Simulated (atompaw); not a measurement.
**How hard is this Am (Z = 95) PAW (atompaw) potential?**

```json
{"Element": "americium", "Generator": "atompaw 4.2.0.5", "Type": "PAW", "Functional": "PBE", "Relativity": "non-relativistic", "Frozen core": "[Xe] 4f14 5d10", "Valence charge": "17", "Reference configuration": "5f7 6s2 6p6 6d0 7s2 7p0", "Partial waves": "6s (bound); 7s (bound); 6p (bound); 7p (bound, empty); 6d (bound, empty); 6d channel at 0.7 Ry; 5f (bound); 5f channel at -0.1 Ry", "Local potential": "bessel scheme, radius 2.90 bohr", "Core correction": "smooth core density matched at 1.50 bohr", "Augmentation charge": "sinc compensation charge, radius 2.65 bohr; PAW radius 2.90 bohr; waves and projectors: bloechl"}
```

The pseudo-atom Hamiltonian at the reference potential is diagonalised in spherical Bessel functions j_l(qr) that vanish at 20 bohr, with q² up to the cutoff. All-electron valence levels (Ry): 6s -2.6317, 7s -0.2380, 6p -1.5727, 7p -0.0990, 6d -0.1934, 5f -0.6816.

Q: How do the lowest levels (Ry) of each channel move with the cutoff, and are there ghosts?

A:

```tsv
cutoff (Ry)	s #1	s #2	s #3	p #1	p #2	p #3	d #1	f #1	Σ f·Δε (mRy)
8	-2.6122	-0.2378	0.0017	-1.5004	-0.0938	0.0443	-0.1834	-0.2655	3386.3
10	-2.6258	-0.2380	0.0016	-1.5421	-0.0969	0.0431	-0.1901	-0.4346	1924.8
12	-2.6301	-0.2380	0.0016	-1.5614	-0.0983	0.0426	-0.1924	-0.5343	1102.4
18	-2.6317	-0.2380	0.0016	-1.5722	-0.0989	0.0423	-0.1934	-0.6396	297.4
21	-2.6317	-0.2380	0.0016	-1.5726	-0.0990	0.0423	-0.1934	-0.6577	168.4
25	-2.6317	-0.2380	0.0016	-1.5727	-0.0990	0.0423	-0.1934	-0.6729	60.9
30	-2.6317	-0.2380	0.0016	-1.5727	-0.0990	0.0423	-0.1934	-0.6791	17.8
35	-2.6317	-0.2380	0.0016	-1.5727	-0.0990	0.0423	-0.1934	-0.6810	4.3
45	-2.6317	-0.2380	0.0016	-1.5727	-0.0990	0.0423	-0.1934	-0.6816	0.3
50	-2.6317	-0.2380	0.0016	-1.5727	-0.0990	0.0423	-0.1934	-0.6816	0.1
55	-2.6317	-0.2380	0.0016	-1.5727	-0.0990	0.0423	-0.1934	-0.6816	0.1
400	-2.6317	-0.2380	0.0016	-1.5727	-0.0990	0.0423	-0.1934	-0.6816	0.0
```

Result: no extra level below or beside the all-electron valence levels (s, p, d, f tested); 10 mRy is reached at 35 Ry and 1 mRy at 45 Ry.

Time and hardware: the atompaw run behind this needed 1.3 s of wall time on one thread (processor not recorded).
